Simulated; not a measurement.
Values are calculated unless marked as measured or tabulated.
Species: Pd4+. Configuration: [Ar] 3d10 4s2 4p4 4d6 5d2 (not the ground configuration). Level of theory: scalar-relativistic Kohn-Sham, LDA (Slater exchange, Perdew-Wang correlation), spin-polarised, spherical densities, finite nucleus; open shells are filled with parallel spins first (spin-orbit coupling, left out, can overturn this in heavy ions); Fermi nuclear charge, rms radius 4.5318 fm (a radial shooting solver on a logarithmic mesh with Libxc functionals).

Unscreened Slater integrals over Kohn-Sham orbitals (eV). They are taken over the spin-up orbitals.

| integral | value |
|---|---|
| F0(5d,5d) | 8.3572 |
| F2(5d,5d) | 4.5028 |
| F4(5d,5d) | 3.0918 |
| F0(5d,4d) | 10.575 |
| F2(5d,4d) | 2.7815 |
| F4(5d,4d) | 1.3173 |
| G0(5d,4d) | 0.71647 |
| G2(5d,4d) | 0.88719 |
| G4(5d,4d) | 0.73568 |
| F0(5d,4p) | 10.797 |
| F2(5d,4p) | 2.4607 |
| G1(5d,4p) | 1.0657 |
| G3(5d,4p) | 0.82678 |
| F0(5d,4s) | 10.891 |
| G2(5d,4s) | 1.0367 |
| F0(4d,4d) | 21.178 |
| F2(4d,4d) | 10.843 |
| F4(4d,4d) | 7.2222 |
| F0(4d,4p) | 22.787 |
| F2(4d,4p) | 11.616 |
| G1(4d,4p) | 14.728 |
| G3(4d,4p) | 9.1348 |
| F0(4d,4s) | 23.434 |
| G2(4d,4s) | 11.116 |
| F0(4p,4p) | 24.863 |
| F2(4p,4p) | 13.118 |
| F0(4p,4s) | 25.725 |
| G1(4p,4s) | 17.539 |
| F0(4s,4s) | 26.703 |

Derived for the open shells (J is the average intra-shell exchange parameter used in DFT+U). 4p: J = F2/5 = 2.624 eV. 4d: Racah B = F2/49 - 5 F4/441 = 0.1394 eV, C = 35 F4/441 = 0.5732 eV, C/B = 4.11, F4/F2 = 0.666, J = (F2 + F4)/14 = 1.290 eV. 5d: Racah B = F2/49 - 5 F4/441 = 0.05684 eV, C = 35 F4/441 = 0.2454 eV, C/B = 4.32, F4/F2 = 0.687, J = (F2 + F4)/14 = 0.5425 eV.

Cost: the run behind this took 0.27 s of wall time on one thread (processor not recorded).
